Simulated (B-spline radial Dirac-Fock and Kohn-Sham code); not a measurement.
**The L3-M23M23 Auger spectrum of Md⁷⁴⁺**

System: Md⁷⁴⁺ in the configuration [Ar] 3d9.

Method: Dirac-Fock ΔSCF + Breit + QED. Computed with a radial B-spline solver. The two-hole levels come from diagonalising the Coulomb interaction among the jj configurations; intensities are independent-particle Coulomb rates. Kinetic energies are from the vacuum level. Electron correlation is not included. Open outer shells are spectators and are not coupled to the holes.

| kinetic energy (eV) | J | leading jj holes (weight) | leading LS term (weight) | intensity (%) |
| --- | --- | --- | --- | --- |
| 2431.3 | 0 | M2M2 (1.00) | ³P0 (0.66) | 0.0 |
| 3994.2 | 2 | M2M3 (1.00) | ¹D2 (0.67) | 33.7 |
| 4008.2 | 1 | M2M3 (1.00) | ³P1 (1.00) | 14.7 |
| 5525.8 | 0 | M3M3 (1.00) | ¹S0 (0.66) | 12.2 |
| 5554.6 | 2 | M3M3 (1.00) | ³P2 (0.67) | 39.3 |

The strongest line, by its leading LS label ³P2, lies at 5554.6 eV. The mean weight of the leading component is 1.00 in jj and 0.73 in LS coupling, so jj labels describe these levels better.
